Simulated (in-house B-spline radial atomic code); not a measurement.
**The dubnium ion Db⁵⁺: [Xe] 4f13 5d10 5f14 6s2 6p6 10d1 (an excited or competing configuration)**

Method: Dirac-Hartree-Fock, average of configuration, Fermi nucleus of rms radius 5.95995 fm. Calculated with a radial B-spline atomic code at the basis-set limit.

Screening seen three ways: the hydrogenic charge with the same mean radius, Z_r = [3n² - l(l+1)]/(2<r>), the one with the same energy, Z_e = n√(-2ε), and Slater's rules. Values are occupation-weighted means over j. An effective charge above Z reflects the relativistic contraction of the inner shells.

```
shell  electrons   ε (eV)  <r> (bohr)     Z_r     Z_e  Slater
   1s          2  -162140     0.01106  135.62  109.17  104.70
   2s          2   -32250     0.04546  131.98   97.37  100.85
   2p          6   -26192     0.04407  113.44   87.75  100.85
   3s          2  -8653.9      0.1194  113.08   75.66   93.75
   3p          6  -6974.3      0.1256   99.55   67.92   93.75
   3d         10    -5454      0.1174   89.46   60.06   83.85
   4s          2  -2495.1      0.2564   93.62   54.17   77.25
   4p          6  -1931.8      0.2787   82.52   47.66   77.25
   4d         10  -1362.9      0.2908   72.21   40.03   65.85
   4f         13  -863.74      0.2803   64.22   31.87   54.80
   5s          2   -676.3      0.5163   72.63   35.25   48.20
   5p          6  -487.03      0.5815   62.77   29.91   48.20
   5d         10  -285.09      0.6702   51.48   22.89   34.85
   6s          2  -168.38       1.096   49.27   21.11   16.35
   6p          6  -114.93       1.313   40.37   17.44   16.35
   5f         14  -108.12      0.8448   37.28   14.10   23.45
  10d          1   -9.593       12.35   11.90    8.40    6.00
```

The least bound orbital is 10d5/2 at -9.546 eV, and it is also the most diffuse (<r> = 12.41 bohr). The part-filled 4f shell lies below the filled 5f shell in orbital energy.

Spin-orbit splittings of the orbital energies (j = l + 1/2 above j = l - 1/2 when positive): 2p 7577 eV, 3p 1820 eV, 3d 332.8 eV, 4p 513.2 eV, 4d 88.87 eV, 4f 25.18 eV, 5p 139.1 eV, 5d 21.07 eV, 6p 27.98 eV, 5f 3.838 eV, 10d 0.1186 eV.

For the 1s electron the small component carries 17.5 % of the norm, the zero-frequency Breit interaction raises the level by 822.9 eV, self-energy by 616.3 eV, and vacuum polarisation lowers it by 191 eV.

Time and hardware: the run behind this needed 1.9 s on one thread (processor not recorded).
